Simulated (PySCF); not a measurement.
An unknown shows these calculated signals:

¹H NMR (400 MHz, computed): δ 4.80 (m, 6H), 1.48 (m, 6H), 0.31 (br s, 1H).

¹³C{¹H} NMR (computed): δ 24.8 (CH3).

[PySCF 2.14: structure optimised with GFN2-xTB; σ from GIAO-PBE0/pcSseg-1; one conformer; gas phase; relativity neglected; equivalent nuclei averaged]

δ = σ(ref) − σ, references computed at the same level: ¹H (σref 31.72), ¹³C (σref 186.93) against TMS.

Problem. Which of these does the molecule contain: a three-membered ring, a Si–H bond, an NH or NH2 group, a C≡C triple bond, an amide?

Solution. 
- A three-membered ring: no.
- A Si–H bond: yes (δH 4.80 (m)).
- An NH or NH2 group: yes (δH 0.31 (br s)).
- A C≡C triple bond: no.
- An amide: no.

The data belong to SMILES CP(C)(=N)N([SiH3])[SiH3], C$_{2}$H$_{13}$N$_{2}$PSi$_{2}$; they needn't prove each group on their own.

Carbon signals by region: 1 below 50 ppm.

OH/NH shifts are gas-phase values; hydrogen bonding in solution moves them, usually downfield. Splittings by ³¹P in the carbon and heteronuclear signals aren't shown, as no couplings were computed. Shifts are as computed. Against solution values, carbons near 30 ppm lie about +3 ppm off and those near 130 ppm about +5 ppm. Of 1211 compounds with measured shifts, 218 miss one by over three times the rms of a fit or turn the order of signals round; such compounds aren't used in these exercises. Multiplicities follow the n + 1 count of equivalent neighbours, as no J values were calculated; m marks all less simple cases, F and P coupling included.

The PBE0/pcSseg-1 NMR shielding run behind this (20 atoms in its input) took 37 s of wall time on one thread of Arm Neoverse V2, with a peak memory of 0.91 GiB. The host was shared with other jobs.
